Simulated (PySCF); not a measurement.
Isomers of C2H11NSi2.

All values: CAM-B3LYP/def2-SVPD (PySCF) at PBE0-D3(BJ)/def2-SVP geometries, gas phase, one conformer each. Core orbitals are frozen in the response; Δα² is half the sum of the squared differences of the principal polarisabilities.

Task: Rank by HOMO–LUMO gap, lowest first.
A. `[CH3:1][CH2:2][SiH2:3][NH:4][SiH3:5]` with C1–C2–Si3–N4 179°, C2–Si3–N4–Si5 120°
B. `[CH3:1][CH2:2][N:3]([SiH3:4])[SiH3:5]` with C1–C2–N3–Si4 84°
C. `[CH3:1][N:2]([CH3:3])[SiH2:4][SiH3:5]` with C1–N2–Si4–Si5 78°
D. `[CH3:1][SiH:2]([CH3:3])[SiH2:4][NH2:5]` with C1–Si2–Si4–N5 60°, Si2–Si4–N5–H -169° and 55°

Result: C (8.48 eV), D (9.20 eV), B (9.35 eV), A (9.51 eV).

Task: Rank by vertical ionisation energy (ΔSCF), lowest first.
A. `[CH3:1][N:2]([CH3:3])[SiH2:4][SiH3:5]` with C1–N2–Si4–Si5 78°
B. `[CH3:1][CH2:2][SiH2:3][SiH2:4][NH2:5]` with C1–C2–Si3–Si4 52°, C2–Si3–Si4–N5 36°, Si3–Si4–N5–H 52° and -171°
C. `[CH3:1][NH:2][SiH2:3][SiH2:4][CH3:5]` with C1–N2–Si3–Si4 -166°, N2–Si3–Si4–C5 60°
D. `[CH3:1][SiH:2]([CH3:3])[SiH2:4][NH2:5]` with C1–Si2–Si4–N5 60°, Si2–Si4–N5–H -169° and 55°

Result: A (8.11 eV), C (8.77 eV), D (9.19 eV), B (9.35 eV).

All values together:

| SMILES | μ (D) | HOMO (eV) | LUMO (eV) | α (Å³) | Δα (Å³) | ΔSCF removal energy (eV) |
| --- | --- | --- | --- | --- | --- | --- |
| CC[SiH2]N[SiH3] | 1.27 | -8.61 | 0.91 | 12.94 | 3.91 | 9.27 |
| CN[SiH2][SiH2]C | 1.17 | -8.07 | 1.04 | 13.68 | 3.53 | 8.77 |
| CN[SiH2]C[SiH3] | 1.00 | -8.15 | 1.07 | 13.01 | 2.24 | 8.88 |
| CC[SiH2][SiH2]N | 1.41 | -8.60 | 0.68 | 13.49 | 2.42 | 9.35 |
| CC[Si@@H](N)[SiH3] | 1.28 | -8.68 | 0.91 | 13.64 | 3.73 | 9.44 |
| C[SiH](C)[SiH2]N | 1.35 | -8.45 | 0.76 | 13.43 | 2.02 | 9.19 |
| CN(C)[SiH2][SiH3] | 0.98 | -7.52 | 0.96 | 13.84 | 2.81 | 8.11 |
| CCN([SiH3])[SiH3] | 0.90 | -8.33 | 1.02 | 12.86 | 2.04 | 8.89 |

Conformers: `[CH3:1][CH2:2][SiH2:3][NH:4][SiH3:5]` with C1–C2–Si3–N4 179°, C2–Si3–N4–Si5 120°; `[CH3:1][NH:2][SiH2:3][SiH2:4][CH3:5]` with C1–N2–Si3–Si4 -166°, N2–Si3–Si4–C5 60°; `[CH3:1][NH:2][SiH2:3][CH2:4][SiH3:5]` with C1–N2–Si3–C4 -64°, N2–Si3–C4–Si5 -42°; `[CH3:1][CH2:2][SiH2:3][SiH2:4][NH2:5]` with C1–C2–Si3–Si4 52°, C2–Si3–Si4–N5 36°, Si3–Si4–N5–H 52° and -171°; `[CH3:1][CH2:2][Si@@H:3]([NH2:4])[SiH3:5]` with C1–C2–Si3–N4 60°, C2–Si3–N4–H -59° and 165°; `[CH3:1][SiH:2]([CH3:3])[SiH2:4][NH2:5]` with C1–Si2–Si4–N5 60°, Si2–Si4–N5–H -169° and 55°; `[CH3:1][N:2]([CH3:3])[SiH2:4][SiH3:5]` with C1–N2–Si4–Si5 78°; `[CH3:1][CH2:2][N:3]([SiH3:4])[SiH3:5]` with C1–C2–N3–Si4 84°.

Task: By how much does the ΔSCF value exceed −ε(HOMO) over the species that have both?

Result: By 0.56 to 0.76 eV, 0.68 eV on average, over 8 species.

Cost: 8 timed runs behind this (TDDFT CAM-B3LYP/def2-SVPD; inputs of 16 atoms) took 51 s to 3.5 min of wall time each (median 85 s), on one thread of various Arm Neoverse processors (where recorded). Some hosts were shared with other jobs, which can slow a run.
